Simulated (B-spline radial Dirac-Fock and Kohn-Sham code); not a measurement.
Form factor and incoherent scattering function of Rf⁵⁸⁺

System: rutherfordium as Rf⁵⁸⁺, [Kr] 4d10 (predicted ground configuration).

Model: Dirac-Fock densities. Program: an atomic code on a B-spline grid. f₀ is the Fourier transform of the spherical electron density, S the Waller-Hartree incoherent function, and s = sin θ/λ. The electron scattering factor follows from the Mott-Bethe formula f_e = 0.023934 Å⁻¹·(Z − f₀)/s².

| s (Å⁻¹) | f₀ | S | f_e (Å) |
| --- | --- | --- | --- |
| 0 | 46.000 | 0.000 | – |
| 0.05 | 45.968 | 0.027 | 555.578 |
| 0.1 | 45.871 | 0.106 | 139.126 |
| 0.15 | 45.711 | 0.238 | 62.004 |
| 0.2 | 45.488 | 0.420 | 35.011 |
| 0.25 | 45.203 | 0.652 | 22.516 |
| 0.3 | 44.860 | 0.929 | 15.727 |
| 0.35 | 44.459 | 1.250 | 11.633 |
| 0.4 | 44.003 | 1.611 | 8.975 |
| 0.45 | 43.496 | 2.009 | 7.151 |
| 0.5 | 42.940 | 2.440 | 5.846 |
| 0.6 | 41.695 | 3.385 | 4.142 |
| 0.7 | 40.299 | 4.417 | 3.111 |
| 0.8 | 38.781 | 5.505 | 2.439 |
| 0.9 | 37.176 | 6.624 | 1.975 |
| 1 | 35.515 | 7.751 | 1.639 |
| 1.1 | 33.829 | 8.871 | 1.388 |
| 1.2 | 32.146 | 9.972 | 1.194 |
| 1.4 | 28.889 | 12.092 | 0.917 |
| 1.6 | 25.905 | 14.092 | 0.730 |
| 1.8 | 23.288 | 15.983 | 0.596 |
| 2 | 21.073 | 17.779 | 0.496 |
| 2.5 | 17.128 | 21.855 | 0.333 |
| 3 | 14.696 | 25.231 | 0.237 |
| 3.5 | 12.880 | 27.881 | 0.178 |
| 4 | 11.233 | 29.968 | 0.139 |
| 5 | 8.325 | 33.151 | 0.092 |
| 6 | 6.361 | 35.575 | 0.065 |

f₀ starts at the number of electrons, 46, and has fallen to half at s ≈ 1.83 Å⁻¹. The sum of ⟨r²⟩ over the electrons is 1.753 bohr². For an ion f_e diverges as s goes to zero, because of the net charge.

Values without a named source are computed, but for edge energies of neutral atoms, which are taken from tables.
